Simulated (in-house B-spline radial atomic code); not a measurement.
Whole-atom quantities along the 63-electron series, configuration 1s2 2s2 2p6 3s2 3p6 3d10 4s2 4p6 4d10 4f14 5s2 5p1/2(1). Breit and QED terms are first order and not part of the total energy; the density at the nucleus is averaged over the nuclear charge. Computed with an all-electron radial atomic-structure program (B-spline basis): Dirac-Hartree-Fock, jj configuration that fills j = l - 1/2 first, finite nuclei.

```tsv
ion	Z	E/Z² (Eh)	Σ<r²> (bohr²)	n(0)/Z³ (bohr⁻³)	Lamb diamagnetic shielding (ppm)	repulsion over attraction	Breit energy (eV)	self-energy (eV)	vacuum polarisation (eV)
Pu31+	94	-3.308	5.6332	7.6225	13915.1	0.11155	1068.64	1012.33	-246.66
Am32+	95	?	?	?	?	?	?	?	?
Cm33+	96	-3.3448	5.234	8.5176	14429.4	0.10886	1153.95	1111.73	-280.17
Bk34+	97	-3.3634	5.0498	8.9763	14693.6	0.10752	1198.62	1164.83	-298.53
Cf35+	98	?	?	?	?	?	?	?	?
Es36+	99	-3.4008	4.7089	9.9487	15237.6	0.10487	1292.26	1278.29	-338.9
```

Question: Fill in the row of Am32+.

Answer: E/Z² (Eh): -3.3263; Σ<r²> (bohr²): 5.4282; n(0)/Z³ (bohr⁻³): 8.0125; Lamb diamagnetic shielding (ppm): 14169.4; repulsion over attraction: 0.1102; Breit energy (eV): 1110.59; self-energy (eV): 1060.9; vacuum polarisation (eV): -262.73.

Question: Fill in the row of Cf35+.

Answer: E/Z² (Eh): -3.382; Σ<r²> (bohr²): 4.875; n(0)/Z³ (bohr⁻³): 9.436; Lamb diamagnetic shielding (ppm): 14962.7; repulsion over attraction: 0.10619; Breit energy (eV): 1244.7; self-energy (eV): 1220.31; vacuum polarisation (eV): -318.01.

Question: With what power of Z does the column «self-energy (eV)» change over this range?

Answer: A fit of the logarithm of its size against log Z from Z = 94 to 99 has slope 4.50. One-loop self-energy scales as Z⁴F(Zα), where F varies slowly.

Time and hardware: 6 timed runs behind this took 0.62 to 1 s of wall time each (median 0.83 s), on one thread (processor not recorded).
